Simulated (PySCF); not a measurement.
H4Al2F2O4, singlet, geometry from GFN2-xTB (such geometries of metal compounds can be far from the true shape), with bond 5-4 at 1.6 times its length. Base run: PBE/STO-3G (PySCF).

Geometry (Å):
```xyz
12

Al     1.3580     0.0163    -0.0203
Al    -1.3580    -0.0163     0.0203
F     -0.0143     1.1984     0.0050
O      2.0783     0.0188     1.4397
H      2.5399     0.0184     2.8733
O      2.0999     0.0313    -1.4744
H      2.1798     0.0362    -2.4136
F      0.0143    -1.1984    -0.0050
O     -2.0999    -0.0313     1.4744
H     -2.1798    -0.0362     2.4136
O     -2.0783    -0.0188    -1.4397
H     -2.3668    -0.0185    -2.3357
```
All else is at PySCF's defaults.
Base energy -974.16694 Eh.

The base run was repeated with changes; each row names its change, and settings that it needs were set with it.

| change | ΔE vs base (mEh) | SCF cycles | outcome |
|---|---|---|---|
| base | 0.000 | 15 | converged |
| conv_tol = 1e-11 | 0.000 | 17 | converged |
| diis = off (with mf.max_cycle = 100) | - | 100 | not converged |
| conv_tol = 1e-12 | 0.000 | 22 | converged |
| init_guess = atom | 0.000 | 12 | converged |
| conv_tol_grad = 1e-3 | 0.000 | 15 | converged |
| init_guess = mod_huckel | 0.000 | 16 | converged |
| conv_tol_grad = 1e-7 | 0.000 | 19 | converged |
| DIIS = EDIIS | - | 50 | not converged |
| diis = off; damp = 0.3 (with mf.diis_start_cycle = 200; with mf.max_cycle = 150) | - | 150 | not converged |
| init_guess = 1e | 0.000 | 18 | converged |
| DIIS = ADIIS | 0.000 | 22 | converged |
| level_shift = 0.5 (with mf.max_cycle = 100) | 0.000 | 46 | converged |
